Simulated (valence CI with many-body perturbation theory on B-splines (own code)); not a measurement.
## Cf91+: what the settings do

Computed by valence CI with perturbative core correlation (CI+MBPT): five valence electrons over a frozen Dirac-Fock core [He], radial functions for each j: 6 s, 6 p, 5 d, 3 f, 1 g, with the one-electron correlation potential Σ1 (screened to all orders), the two-electron term Σ2, the three-electron term Σ3, Breit, model QED; selected single and double excitations, second order for the rest, scaled by the run's own slope (own B-spline code, finite nucleus).

No measured spectrum was set against this ion. As an estimate, large intervals hold to a few tenths of a per cent, small ones and those within an open d or f shell to about a per cent. Among the levels kept, up to 1900 cm⁻¹ of a level comes from second order outside the variational space, and about a tenth of that is noise between levels of different J, which matters for small intervals.

The reference run has the lowest level (2s^2 2p1/2^2 2p3/2) J=3/2 and an ionisation energy of 30457.9 eV. Its largest variational space holds 10000 state functions.

Levels are named by their leading jj configuration (3d3/2^4 stands for four electrons in 3d with j = 3/2), which in mixed levels can hold well under half, so a name can repeat and another be missing. Letters in brackets count levels of one name in rising energy.

Changed runs:
A. box radius (bohr) 0.63443 → 2.69
B. highest l in the core sums 6 → 7
C. size limit of the variational space 10000 → 3000
D. size limit of the variational space 10000 → 300; second order for the rest on → off (bad on purpose)

Excitation energies of the reference run in × 10³ cm⁻¹, and shifts in cm⁻¹:

| Level | Reference | A | B | C | D |
| --- | --- | --- | --- | --- | --- |
| (2s^2 2p1/2 2p3/2^2) J=3/2 | 43746 | -13 | -0.5 | -34 | +1479 |
| (2s^2 2p1/2 2p3/2^2) J=5/2 | 43898 | -13 | -0.5 | -3.4 | -2115 |
| (2s^2 2p1/2 2p3/2^2) J=1/2 | 44609 | -13 | -0.5 | -2.3 | +587 |
| (2s 2p1/2^2 2p3/2^2) J=5/2 | 48221 | -28 | +0.6 | -38 | +4515 |
| (2s 2p1/2^2 2p3/2^2) J=1/2 | 49527 | -28 | +0.6 | -17 | +6992 |
| (2s 2p1/2^2 2p3/2^2) J=3/2 | 49541 | -28 | +0.5 | -89 | +12445 |
| (2s^2 2p3/2^3) J=3/2 | 88557 | -26 | -1.1 | -2.0 | +690 |
| (2s 2p1/2 2p3/2^3) J=3/2 [a] | 92381 | -39 | 0 | -7.1 | +6076 |
| (2s 2p1/2 2p3/2^3) J=5/2 | 92725 | -40 | 0 | -30 | +7071 |
| (2s 2p1/2 2p3/2^3) J=1/2 | 93649 | -40 | 0 | -10 | +7958 |
| (2s 2p1/2 2p3/2^3) J=3/2 [b] | 93662 | -40 | 0 | -26 | +9759 |
| (2p1/2^2 2p3/2^3) J=3/2 | 98602 | -50 | +1.1 | -32 | +16568 |
| Ionisation energy (eV) | 30457.9 | -0.0005 | -0.0001 | +0.0047 | -2.4 |

Run times: 5 timed runs behind this took 1.8 to 8.1 s of wall time each (median 7.5 s), on one thread of Intel Xeon 6975P-C (Granite Rapids). The hosts were shared, so the times are rough.
